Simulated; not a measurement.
Consider the formal hydrolysis of the Si–O bond: `CC(C)(C)O[Si]O` + H₂O → `O[Si]O` + `CC(C)(C)O`.

Computed with an electronic-structure code on PBE0-D4/def2-TZVP structures; ΔE is electronic, products minus reactants. CBS: MP2 limit from def2 TZ/QZ plus the TZ coupled-cluster correction, frozen cores. This one scheme is used for every species. Functionals use def2-TZVPP. HSE06 is defined as in plane-wave codes. One conformer a species, not always the lowest.

```csv
level,ΔE (kcal/mol),difference from CCSD(T)/CBS
LDA (SPW92),-1.1,-0.8
revPBE-D4,0.1,0.4
r2SCAN-D4,-1.2,-0.9
PBE0-D4,-0.7,-0.4
r2SCANh-D4,-1.2,-0.9
r2SCAN0-D4,-1.2,-0.9
HSE06-D4,-0.8,-0.5
BHLYP-D4,-0.4,-0.1
ωB97X-V,-1.4,-1.1
r2SCAN,-1.9,-1.6
BHLYP,-2.9,-2.6
CCSD(T)/def2-SVP,-0.9,-0.6
HF/def2-TZVPP,-3.6,-3.3
CCSD(T)/def2-TZVPP,-0.7,-0.4
HF/def2-QZVPP,-3.5,-3.2
SCS-MP2/def2-QZVPP,-0.6,-0.3
CCSD(T)/CBS,-0.3,0
```

Largest T1 diagnostic among the species: 0.015.

The D4 term adds +2.8 kcal/mol with B3LYP and +1.7 kcal/mol with PBE0; it sums over pairs of atoms, weighted by their polarisabilities, and B3LYP, whose exchange is more repulsive, gets the larger term. In def2-TZVPP, CCSD(T) changes the Hartree–Fock value by +2.9 kcal/mol (the triples alone add +0.6 kcal/mol) and MP2 changes it by +3.4 kcal/mol.

B3LYP here is the variant with VWN-RPA as its local correlation; programs differ in this.

CCSD(T)/CBS has its own doubt, a few kJ/mol and more with outer-core shells, so smaller differences from it don't rank the levels.

Wall-clock times of runs on species here (3 to 5 atoms): HSE06-D4/def2-TZVPP single point, 0.75 s; CCSD(T)/def2-QZVPP single point (2 runs), 1.4 s to 2.1 min each. They ran on 2 threads (processor not recorded). The program was a development build.
